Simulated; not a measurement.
Reactions of `CC1(F)CO1`.

Gas-phase electronic energies from the program, PBE0-D4/def2-TZVP geometries. CBS: MP2 limit from def2 TZ/QZ plus the TZ coupled-cluster correction, frozen cores. This one scheme is used for every species. DFT in def2-TZVPP. For Ti outer-core shells are correlated without core-valence functions, which leaves a few kJ/mol of doubt a bond. Scalar relativity is left out up to krypton. Each species was taken in one conformer, which may not be the lowest.

```json
{"reaction": "`CC1(F)CO1` + `[OH][Ti]([SH])([Cl])[Cl]` → `C[S][Ti]([OH])([Cl])[Cl]` + `FC1CO1`", "CCSD(T)/CBS(def2) (kJ/mol)": "34"}
{"reaction": "`CC1(F)CO1` + `BBC[SiH3]` → `BB(C)C[SiH3]` + `FC1CO1`", "CCSD(T)/CBS(def2) (kJ/mol)": "?"}
{"reaction": "`CC1(F)CO1` + NH₃ → `NC1(F)CO1` + CH₄", "CCSD(T)/CBS(def2) (kJ/mol)": "13"}
{"reaction": "`CC1(F)CO1` + CH₃SH → `CSC1(F)CO1` + CH₄", "CCSD(T)/CBS(def2) (kJ/mol)": "13"}
```

Task: Fill in the missing values. (Estimate.)

Result: The calculation gave: `CC1(F)CO1` + `BBC[SiH3]` → `BB(C)C[SiH3]` + `FC1CO1`: -15.9 kJ/mol.

Largest T1 diagnostic: 0.026, for `[OH][Ti]([SH])([Cl])[Cl]`, so its coupled-cluster energy is less sure.

Wall-clock times of runs on species here: PBE0-D4/def2-TZVP vibrational analysis (8 runs), 1.7 s to 3.5 min each. They ran on 2 to 4 threads of various AMD EPYC, Arm Neoverse and Intel Xeon processors (where recorded). Some shared hosts; development build.
